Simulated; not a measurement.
Program: an electronic-structure code. Geometries: PBE0-D4/def2-TZVP. ΔE: electronic, gas phase. CCSD(T)/CBS adds triple-zeta CCSD(T) − MP2 to the extrapolated MP2 energy (def2 sets, frozen cores). This one scheme is used for every species. DFT in def2-TZVPP. B3LYP here is the variant with VWN-RPA as its local correlation; programs differ in this. One conformer a species, not always the lowest.

Reaction (formal exchange of groups at the Si–B bond): `OB[SiH](F)[AlH2]` + ethane → `CC[SiH](F)[AlH2]` + `BO`

(1) Is it downhill or uphill in electronic energy at CCSD(T)/CBS, and by how much? (Best estimate.)

(2) What do these levels give: PBE-D4, B3LYP-D4, ωB97X-V, ωB97M-V, HF/def2-QZVPP, SCS-MP2/def2-QZVPP? (Best estimate.)

Largest T1 diagnostic among the species: 0.014.

Results:

(1) The program gave: Downhill: ΔE = -3.9 kcal/mol.

(2) The calculation gave: PBE-D4 -1.0, B3LYP-D4 -2.9, ωB97X-V -3.4, ωB97M-V -4.4, HF/def2-QZVPP -4.1, SCS-MP2/def2-QZVPP -5.1 kcal/mol.

The D4 term adds −1.0 kcal/mol with B3LYP and −0.5 kcal/mol with PBE0; it sums over pairs of atoms, weighted by their polarisabilities, and B3LYP, whose exchange is more repulsive, gets the larger term. From PBE to PBE0 (25 % exact exchange), in def2-TZVPP and without D4, ΔE moves by −1.1 kcal/mol.

Wall times of runs on species here (5 to 13 atoms): PBE-D4/def2-TZVPP single point (4 runs), 0.75 to 3.1 s each on 2 to 4 threads; CCSD(T)/def2-QZVPP single point (2 runs), 37 s to 4.8 min each on 2 threads. They ran on Arm Neoverse V2 or virtual AMD Turin (where recorded). Some hosts were shared, so the times are rough. The program was a development build.
